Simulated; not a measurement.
Candidate structures and what became of them. Al(Me)Cl, drawn as [CH3][Al][Cl]. Multiplicity 2 throughout.

Start A:

```xyz
6

Al     0.7425    -0.6189     0.9936
C     -0.0416     0.5687    -0.4447
H     -0.9683     1.0533    -0.1194
H     -0.2830     0.0005    -1.3478
H      0.6551     1.3601    -0.7334
Cl    -0.1047    -2.3637     1.6517
```
Charge 0, spin multiplicity 2.

Calculation: PBE0/def2-TZVP, unrestricted as run.

```tsv
	start	first stationary point	final structure	point group; torsions Cl6-Al1-C2-H3 (°)	ΔE (kcal/mol)
A	reference geometry (rough xTB geometry)	minimum	same bonds	Cs; 59	0.0
B	torsions set: Cl6-Al1-C2-H3 = 0 deg	first-order saddle (Cs; mode on H; against the end: another conformation, Cl–Al–C–H torsions 0/120/121° against 58/59/180°)	same bonds	Cs; 58	0.0
C	torsions set: Cl6-Al1-C2-H3 = 180 deg	minimum	same bonds	Cs; -180	0.0
D	torsions set: Cl6-Al1-C2-H3 = 120 deg	first-order saddle (Cs; mode on H; against the end: another conformation, Cl–Al–C–H torsions 0/121° against 59/180°)	same bonds	Cs; 59	0.0
E	torsions set: Cl6-Al1-C2-H3 = -60 deg	minimum	same bonds	Cs; -59	0.0
F	flat 2D drawing taken as the geometry	saddle of order 2 (Cs; mode on H)	same bonds	Cs; -180	0.0
G	torsions set: Cl6-Al1-C2-H3 = 60 deg	minimum	same bonds	Cs; 59	0.0
```

A symmetric start tends to keep its symmetry and may stop on a saddle point; such points were followed down their imaginary modes. ΔE is the electronic energy of the final structure above the lowest one found. Bonds are judged by distance (1.2 times the sum of covalent radii, 1.32 for bridging hydrogen, 1.5 where pieces are held stiffly; atoms across a flat four-ring of two O, N, S or halogen bridges, and doubly bridged s-block atoms, are not joined). An optimiser finds the nearest stationary point, so a lower structure may exist.
